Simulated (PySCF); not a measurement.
**C₄H₉FOSi₂: full NMR table**

```
Formula                               : C4H9FOSi2
SMILES                                : COC1=C(C)[Si@@H](F)[SiH2]1
InChI                                 : InChI=1S/C4H9FOSi2/c1-3-4(6-2)7-8(3)5/h8H,7H2,1-2H3/t8-/m0/s1
Point group of the computed structure : C1
Degrees of unsaturation               : 2
Carbon signals                        : 4
Proton signals                        : 5
```

Atom-mapped SMILES (the numbers label the heavy atoms): `[CH3:1][O:2][C:3]1=[C:4]([CH3:5])[Si@@H:6]([F:7])[SiH2:8]1` (H(Xn): hydrogen on atom n). Ha(Si8) is cis to F7 on the ring; Hb(Si8) is trans to F7 on the ring.

[PySCF 2.14: shieldings: GIAO PBE0/pcSseg-1; coordinates at the GFN2-xTB level; non-relativistic; one conformer; one averaged value for each set of equivalent atoms; isolated molecule]

Shifts are taken against calculated references (same method and geometry level): TMS for 1H and 13C and 29Si; 19F against CFCl3; 17O vs H2O.

| carbon | δC, type | δH (multiplicity) | HMBC from (2–3 bonds) | span of the C tensor (ppm) |
| --- | --- | --- | --- | --- |
| C1 | 60.3, CH3 | 3.99 (s) | – | 88 |
| C3 | 184.9, C | – | H(Si6), Ha(Si8), Hb(Si8), H(C1), H(C5) | 161 |
| C4 | 153.9, C | – | H(Si6), Ha(Si8), Hb(Si8), H(C5) | 180 |
| C5 | 16.1, CH3 | 1.99 (s) | H(Si6) | 36 |

Other nuclei:
| atoms | nucleus | environment | δ (ppm) | σ (ppm) |
| --- | --- | --- | --- | --- |
| H(Si6) | 1H | hydrogen on a silicon bonded to C, F, Si, in a 4-membered ring | 5.89 | 25.82 |
| Ha(Si8) | 1H | hydrogen on a silicon bonded to C, Si, in a 4-membered ring | 5.07 | 26.64 |
| Hb(Si8) | 1H | hydrogen on a silicon bonded to C, Si, in a 4-membered ring | 4.95 | 26.76 |
| F7 | 19F | fluorine bonded to Si | -205.6 | 376.6 |
| Si6 | 29Si | silicon bonded to C, F, Si, H, in a 4-membered ring | 2.4 | 346.8 |
| Si8 | 29Si | silicon bonded to C, Si, 2 H, in a 4-membered ring | -59.3 | 408.5 |
| O2 | 17O | ether oxygen | 141.7 | 194.3 |

Carbon types of the structure: 2 × C, 2 × CH3, leaving 3 H on heteroatoms. δC 184.9: alkene carbon bearing oxygen; an sp2 carbon further deshielded by the attached heteroatom. δC 153.9: β carbon of an enol-ether or enamine type C=C. δC 60.3: methyl carbon bonded to O; pulled downfield by the heteroatom. δH 3.99: hydrogen on a methyl carbon bonded to O; its carbon carries O, hence the downfield position. δH 1.99: hydrogen on an allylic methyl carbon; allylic position.

Splittings by 19F in the carbon and heteronuclear signals aren't shown, as no couplings were computed. Shifts are as computed. Against solution values, carbons near 30 ppm lie about +3 ppm off and those near 130 ppm about +5 ppm. Of 1211 compounds with measured shifts, 218 miss one by over three times the rms of a fit or turn the order of signals round; such compounds aren't used in these exercises. Unscaled 19F shifts against computed CFCl3 carry errors that often reach 10 to 50 ppm. Experimental scales use liquid or dissolved standards, which lie at an offset from isolated H2O (liquid H2O: subtract about 36 ppm). Multiplicities follow the n + 1 count of equivalent neighbours, as no J values were calculated; m marks all less simple cases, F and P coupling included.

Run time: the PBE0/pcSseg-1 NMR shielding run behind this (17 atoms in its input) took 57 s of wall time on one thread of Arm Neoverse N1, with a peak memory of 0.8 GiB. The host was shared, so the time is rough.
